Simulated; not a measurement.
CH$_{7}$NSeSi, SMILES `C[SiH](N)[SeH]` at its PBE0-D4/def2-TZVP geometry, where that method's forces vanish. Total charge 0; spin multiplicity 1.

```csv
atom,x (Å),y (Å),z (Å)
C1,-0.600,-1.365,0.212
Si2,0.377,0.209,0.036
N3,-0.595,1.496,0.605
Se4,0.866,0.748,-2.134
H5,-1.535,-1.305,-0.349
H6,-0.834,-1.563,1.263
H7,-0.026,-2.211,-0.169
H8,1.701,0.042,0.703
H9,-1.271,1.351,1.336
H10,-0.286,2.452,0.555
H11,2.203,0.146,-2.060
```

**Question.** For each bond, give half the difference of the two atoms' forces along it (eV/Å; positive pushes the atoms apart) under PBE-D4, r2SCAN-D4, B3LYP-D4, ωB97M-V in def2-TZVPP. (Estimate.)

**Answer.** Computed: 
| bond | length (Å) | PBE-D4 | r2SCAN-D4 | B3LYP-D4 | ωB97M-V |
| --- | --- | --- | --- | --- | --- |
| C1–Si2 | 1.861 | -0.02 | -0.01 | 0.06 | 0.01 |
| C1–H5 | 1.092 | 0.11 | 0.00 | -0.04 | -0.04 |
| C1–H6 | 1.094 | 0.10 | -0.01 | -0.04 | -0.04 |
| C1–H7 | 1.092 | 0.11 | -0.01 | -0.05 | -0.04 |
| Si2–N3 | 1.711 | 0.10 | 0.00 | 0.08 | 0.11 |
| Si2–Se4 | 2.289 | 0.10 | 0.04 | 0.15 | -0.03 |
| Si2–H8 | 1.492 | 0.01 | -0.03 | -0.15 | -0.17 |
| N3–H9 | 1.006 | 0.19 | 0.02 | -0.02 | -0.02 |
| N3–H10 | 1.006 | 0.19 | 0.02 | -0.02 | -0.02 |
| Se4–H11 | 1.468 | 0.26 | -0.02 | 0.04 | -0.10 |

B3LYP here is the variant with VWN-RPA as its local correlation; programs differ in this.

Wall-clock times of runs on this molecule (11 atoms): PBE-D4/def2-TZVPP single point, 2.3 s; PBE0-D4/def2-TZVPP single point, 3.1 s; r2SCAN-D4/def2-TZVPP single point, 4.3 s; B3LYP-D4/def2-TZVPP single point, 4.8 s; wB97M-V/def2-TZVPP single point, 11 s; PBE0-D4/def2-TZVP relaxation, 32 s. They ran on 4 threads of Arm Neoverse V2. The hosts were shared with other jobs. The program was a development build.
